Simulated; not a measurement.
Results of a calculation; reference values are marked as such.
All-electron atom: At32+ in [Kr] 4d10 4f7.

Level of theory: scalar-relativistic Kohn-Sham, LDA (Slater exchange, VWN5 correlation), spin-polarised, spherical densities, finite nucleus; open shells are filled with parallel spins first (spin-orbit coupling, left out, can overturn this in heavy ions); Fermi nuclear charge, rms radius 5.5391 fm (a radial shooting solver on a logarithmic mesh with Libxc functionals).

Energy parts (eV):
total: -607504.08
kinetic: 695215.21
electron-nucleus: -1462027.19
Hartree: 168963.94
exchange-correlation: -9656.05

Orbitals (lengths in bohr, moments of r in powers of bohr; <r^-3> diverges for s and p1/2; r(90%) holds 90 % of the orbital's charge):
orbital,occ.,eigenvalue (eV),r(90%),<r^-3>
1s down,1,-96905.22,0.0281,-
1s up,1,-96905.20,0.0281,-
2s up,1,-18485.31,0.100,-
2s down,1,-18484.77,0.100,-
2p up,3,-15902.06,0.0961,34150
2p down,3,-15901.61,0.0961,34160
3s up,1,-5346.801,0.243,-
3s down,1,-5337.692,0.243,-
3p up,3,-4612.606,0.251,8074
3p down,3,-4603.276,0.251,8099
3d up,5,-3897.743,0.236,957.3
3d down,5,-3890.403,0.235,960.5
4s up,1,-2033.868,0.501,-
4s down,1,-2020.921,0.501,-
4p up,3,-1781.848,0.533,2260
4p down,3,-1769.617,0.534,2245
4d up,5,-1506.990,0.554,251.3
4d down,5,-1494.945,0.556,249.2
4f up,7,-1218.709,0.548,58.30
4f down,0,-1205.161,0.551,57.96

The highest occupied level is 4f up at -1218.7 eV. The spin density at the nucleus is -78.9 e/bohr^3 (1s 0.1, 2s -21.5, 3s -136.1, 4s 78.6). For comparison, the ionisation energy in NIST's Atomic Spectra Database is 1250 eV (theoretical). In exact Kohn-Sham theory the highest level is minus the ionisation energy, but local and semilocal functionals leave it too shallow, through self-interaction and a potential that decays too fast; potentials with the right tail come closer. The electron density at the nucleus is 3.786e+06 e/bohr^3 (large components only).

Timing: the run behind this took 0.21 s of wall time on one thread (processor not recorded).
